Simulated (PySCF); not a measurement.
H$_{2}$P, charge +1, singlet, at a GFN2-xTB geometry (a state made from the parent by changing its charge); SCAN/aug-cc-pVDZ in PySCF.

Here is a job for PySCF.
```python
from pyscf import gto, scf, dft

mol = gto.M(
    atom='''
P     0.00298876   -0.00086836    0.11361593
H    -0.02221062    1.04462925   -0.84419066
H    -0.02262082   -1.03160389   -0.86004835
''',
    basis='aug-cc-pvdz',
    charge=1,
    verbose=4,
)

mf = dft.RKS(mol)
mf.xc = 'scan'
mf.kernel()
mf.analyze()
```

What the program printed (banner, timings and long lists left out):

```
PySCF version 2.14.0

[INPUT] verbose = 4
[INPUT] num. atoms = 3
[INPUT] num. electrons = 16
[INPUT] charge = 1
[INPUT] spin (= nelec alpha-beta = 2S) = 0
[INPUT] symmetry False subgroup None
[INPUT] Mole.unit = angstrom
[INPUT] Symbol           X                Y                Z      unit          X                Y                Z       unit  Magmom
[INPUT]  1 P      0.002988760000  -0.000868360000   0.113615930000 AA    0.005647937852  -0.001640962578   0.214702991088 Bohr   0.0
[INPUT]  2 H     -0.022210620000   1.044629250000  -0.844190660000 AA   -0.041971988857   1.974063184210  -1.595289144316 Bohr   0.0
[INPUT]  3 H     -0.022620820000  -1.031603890000  -0.860048350000 AA   -0.042747154513  -1.949448821136  -1.625255835384 Bohr   0.0

nuclear repulsion = 11.4494057494535
number of shells = 18
number of NR pGTOs = 72
number of NR cGTOs = 45
basis = aug-cc-pvdz
ecp = {}

******** <class 'pyscf.dft.rks.RKS'> ********
method = RKS
initial guess = minao
damping factor = 0
level_shift factor = 0
DIIS = <class 'pyscf.scf.diis.CDIIS'>
diis_start_cycle = 1
diis_space = 8
diis_damp = 0
SCF conv_tol = 1e-09
SCF conv_tol_grad = None
SCF max_cycles = 50
direct_scf = True
direct_scf_tol = 1e-13
XC library pyscf.dft.libxc version 7.1.2
    S. Lehtola, C. Steigemann, M. J. T. Oliveira, and M. A. L. Marques,  SoftwareX 7, 1–5 (2018)
XC functionals = scan
    J. Sun, A. Ruzsinszky, and J. P. Perdew,  Phys. Rev. Lett. 115, 036402 (2015)
    J. Sun, A. Ruzsinszky, and J. P. Perdew,  Phys. Rev. Lett. 115, 036402 (2015)
radial grids:
    Treutler-Ahlrichs [JCP 102, 346 (1995); DOI:10.1063/1.469408] (M4) radial grids

becke partition: Becke, JCP 88, 2547 (1988); DOI:10.1063/1.454033
pruning grids: <function nwchem_prune>
grids dens level: 3
symmetrized grids: False
atomic radii adjust function: <function treutler_atomic_radii_adjust>
small_rho_cutoff = 0
Set gradient conv threshold to 3.16228e-05
Initial guess from minao.
tot grids = 38800
init E= -342.398166484639
  HOMO = -0.309264844788038  LUMO = -0.217401783913039  gap/eV = 2.49972
cycle= 1 E= -342.135162528198  delta_E= 0.263  |g|= 0.222  |ddm|= 1.38
  HOMO = -0.628072264771157  LUMO = -0.550988960286268  gap/eV = 2.09754
cycle= 2 E= -342.148035049203  delta_E= -0.0129  |g|= 0.15  |ddm|= 0.552
  HOMO = -0.586236473188196  LUMO = -0.504679629605424  gap/eV = 2.21927
cycle= 3 E= -342.15576392576  delta_E= -0.00773  |g|= 0.018  |ddm|= 0.253
  HOMO = -0.584354556270981  LUMO = -0.501921523930818  gap/eV = 2.24312
cycle= 4 E= -342.155902644773  delta_E= -0.000139  |g|= 0.0045  |ddm|= 0.0279
  HOMO = -0.583382182454715  LUMO = -0.501231750055913  gap/eV = 2.23543
cycle= 5 E= -342.155912173879  delta_E= -9.53e-06  |g|= 0.000319  |ddm|= 0.0103
  HOMO = -0.583452020528791  LUMO = -0.501265195463954  gap/eV = 2.23642
cycle= 6 E= -342.155912202945  delta_E= -2.91e-08  |g|= 0.000199  |ddm|= 0.00135
  HOMO = -0.58345140389062  LUMO = -0.501265293933302  gap/eV = 2.23640
cycle= 7 E= -342.155912224652  delta_E= -2.17e-08  |g|= 4.37e-05  |ddm|= 0.000435
  HOMO = -0.583448616471857  LUMO = -0.501263777521027  gap/eV = 2.23636
cycle= 8 E= -342.155912225746  delta_E= -1.09e-09  |g|= 2.41e-06  |ddm|= 0.000115
  HOMO = -0.583448155006379  LUMO = -0.501263377668413  gap/eV = 2.23636
cycle= 9 E= -342.155912225748  delta_E= -1.88e-12  |g|= 7.1e-07  |ddm|= 1.59e-05
  HOMO = -0.583448221469985  LUMO = -0.501263435386806  gap/eV = 2.23636
Extra cycle  E= -342.155912225746  delta_E= 1.48e-12  |g|= 6.58e-07  |ddm|= 2.35e-06
converged SCF energy = -342.155912225746
**** SCF Summaries ****
Total Energy =                        -342.155912225746476
Nuclear Repulsion Energy =              11.449405749453506
One-electron Energy =                 -489.639789554466290
Two-electron Energy =                  136.034471579266324
Two-electron Coulomb Energy =          159.691681785389505
DFT Exchange-Correlation Energy =      -23.657210206123171
HOMO-LUMO gap [eV] =                     2.236361939080514
**** MO energy ****
MO #1   energy= -77.202145440258   occ= 2
MO #2   energy= -6.86886352119256  occ= 2
MO #3   energy= -5.02517499012408  occ= 2
MO #4   energy= -5.00912658990695  occ= 2
MO #5   energy= -5.00616473234901  occ= 2
MO #6   energy= -0.91541340702525  occ= 2
MO #7   energy= -0.668088502075502 occ= 2
MO #8   energy= -0.583448221469985 occ= 2
MO #9   energy= -0.501263435386806 occ= 0
MO #10  energy= -0.258171963091931 occ= 0
MO #11  energy= -0.210604780333416 occ= 0
MO #12  energy= -0.127436538074762 occ= 0
MO #13  energy= -0.0976632841432414 occ= 0
MO #14  energy= -0.0926242171755746 occ= 0
MO #15  energy= -0.0919981110916669 occ= 0
MO #16  energy= -0.0769754522712024 occ= 0
 ** Mulliken pop on meta-lowdin orthogonal AOs  **
 ** Mulliken pop  **
 ** Mulliken atomic charges  **
charge of    0P =      0.78482
charge of    1H =      0.10759
charge of    2H =      0.10759

WARN: System has nonzero charge 1; the dipole moment is origin-dependent.
Location of origin: [0. 0. 0.]

Dipole moment(X, Y, Z, Debye): -0.02515,  0.00746, -0.97372
```
